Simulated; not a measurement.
Z-matrix (Å, degrees):
```
Si
Si 1 2.368
B 1 2.285 2 50.1
C 1 1.978 2 83.2 3 27.1
H 1 1.478 2 123.3 3 -87.0
H 1 1.482 2 113.2 3 131.8
H 2 1.484 1 106.2 3 -118.6
H 2 1.479 1 121.7 3 110.0
H 3 1.198 1 110.9 2 -111.4
Cl 4 1.763 1 119.7 2 -153.2
H 4 1.091 1 101.3 2 86.9
```

Charge 0, multiplicity 1.

List the PBE/def2-TZVPP orbital energies in eV (the Gaussian-basis code of the program). (Estimate.)

The program gave: Occupied: -2738.93, -1780.30, -1779.66, -270.41, -249.46, -190.24, -189.95, -189.94, -177.17, -138.04, -137.47, -94.80, -94.76, -94.74, -94.23, -94.18, -94.15, -21.27, -17.40, -14.02, -12.56, -12.17, -10.92, -9.66, -9.21, -8.88, -8.62, -8.23, -7.00, -6.72, -6.04. Lowest empty: -2.65, -1.37, -0.98, -0.41, 0.05, 0.33, 0.72, 1.03.
